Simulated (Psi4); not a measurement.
C4H3O (SMILES [c]1ccoc1), doublet (typed; the unrestricted solution is spin-contaminated), at a GFN2-xTB geometry.

Psi4 was given this input:
```
memory 2 GB

molecule {
0 2
  O     0.00320980    0.03712410    1.10077705
  C    -0.00470459    1.13278412    0.30613156
  C     0.00607725   -1.03890390    0.29073263
  C    -0.00668530    0.73246643   -0.98335742
  C     0.00019942   -0.67268721   -1.02298200
  H    -0.00805670    2.09460371    0.77436666
  H     0.01233026   -2.00397519    0.75783522
  H     0.00072736   -1.30957797   -1.88156691
}

set basis def2-sv(p)
set reference uhf

energy('scf')
print_variables()
```

Task: What does this run give for the <S^2>, total energy, nuclear repulsion energy?

Result: 
| Quantity | Result |
|---|---|
| <S^2> | 1.071 |
| total energy | -227.7881 Eh |
| nuclear repulsion energy | 153.5176 Eh |

These values belong to the state on which the SCF converged, which isn't shown to be the lowest.
